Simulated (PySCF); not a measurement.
HSi, charge +1, singlet, geometry from GFN2-xTB (a state made from the parent by changing its charge).

The PySCF input:
```python
from pyscf import gto, scf, dft

mol = gto.Mole()
mol.atom = '''
    Si   -0.000000   -0.000000   -0.100105
    H     0.000000    0.000000    1.401474
'''
mol.basis = 'aug-cc-pvdz'
mol.charge = 1
mol.spin = 0
mol.verbose = 4
mol.build()

mf = dft.RKS(mol)
mf.xc = 'b3lyp5'
mf.kernel()
```

Question: What does this run give for the HOMO energy, HOMO-LUMO gap, nuclear repulsion energy, Mulliken (on the basis functions themselves) charges in atom order, number of basis functions?

Answer: 
```json
{
 "HOMO energy": "-15.15 eV",
 "HOMO-LUMO gap": "4.44 eV",
 "nuclear_repulsion_energy": "4.9338 Eh",
 "Mulliken (on the basis functions themselves) charges in atom order": "Si1 0.84, H2 0.16",
 "number_of_basis_functions": "36"
}
```
